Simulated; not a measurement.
Reactions of `C[SiH2]C1=C[SiH2]1`.

Computed with an electronic-structure code on PBE0-D4/def2-TZVP structures; ΔE is electronic, products minus reactants. CBS: MP2 limit from def2 TZ/QZ plus the TZ coupled-cluster correction, frozen cores. This one scheme is used for every species. Functionals use def2-TZVPP. For Ge, Se outer-core shells are correlated without core-valence functions, which leaves a few kJ/mol of doubt a bond. Scalar relativity is left out up to krypton. Each species was taken in one conformer, which may not be the lowest.

| reaction | CCSD(T)/CBS(def2) (kJ/mol) |
| --- | --- |
| `C[SiH2]C1=C[SiH2]1` + `CN[SiH3]` → `C[SiH2]N(C)[SiH3]` + `C1=C[SiH2]1` | -36 |
| `C[SiH2]C1=C[SiH2]1` → `C1=C[SiH2]1` + `C[SiH]` | ? |
| `C[SiH2]C1=C[SiH2]1` → `C=C=C([SiH3])[SiH3]` | 19 |
| `C[SiH2]C1=C[SiH2]1` + `NB(O)F` → `C[SiH2]OB(N)F` + `C1=C[SiH2]1` | -82 |
| `C[SiH2]C1=C[SiH2]1` + `CC[SeH]` → `CC[Se][SiH2]C` + `C1=C[SiH2]1` | -42 |
| `C[SiH2]C1=C[SiH2]1` + `[AlH2][SiH]([SiH3])Cl` → `C[SiH2][SiH]([AlH2])Cl` + `[SiH3]C1=C[SiH2]1` | 5 |
| `C[SiH2]C1=C[SiH2]1` + `BNC` → `BN(C)[SiH2]C` + `C1=C[SiH2]1` | -18 |
| `C[SiH2]C1=C[SiH2]1` + `C[O][GeH]([F])[SH]` → `C[O][GeH]([F])[S]C` + `[SiH3]C1=C[SiH2]1` | 56 |
| `C[SiH2]C1=C[SiH2]1` + `C[Se][Se][SiH3]` → `C[SiH2][Se][Se]C` + `[SiH3]C1=C[SiH2]1` | ? |
| `C[SiH2]C1=C[SiH2]1` + H₂ → `[SiH3]C1=C[SiH2]1` + CH₄ | ? |

Fill in the missing values. (An estimate is asked.)

Computed: `C[SiH2]C1=C[SiH2]1` → `C1=C[SiH2]1` + `C[SiH]`: +258.3 kJ/mol; `C[SiH2]C1=C[SiH2]1` + `C[Se][Se][SiH3]` → `C[SiH2][Se][Se]C` + `[SiH3]C1=C[SiH2]1`: -4.9 kJ/mol; `C[SiH2]C1=C[SiH2]1` + H₂ → `[SiH3]C1=C[SiH2]1` + CH₄: -23.4 kJ/mol.

Largest T1 diagnostic: 0.013, for `[SiH3]C1=C[SiH2]1`.

Wall times of runs on species here (2 to 16 atoms): PBE0-D4/def2-TZVPP single point (21 runs), 0.05 to 9.5 s each on 2 to 4 threads, plus one NVIDIA H100 GPU for 5 of the runs; PBE0-D4/def2-TZVP vibrational analysis (15 runs), 0.15 s to 4.3 min each on 2 to 4 threads, plus one NVIDIA H100 GPU for 2 of the runs. They ran on various AMD EPYC, Arm Neoverse and Intel Xeon processors (where recorded). Some hosts and some GPUs were shared, so the times are rough. The program was a development build.
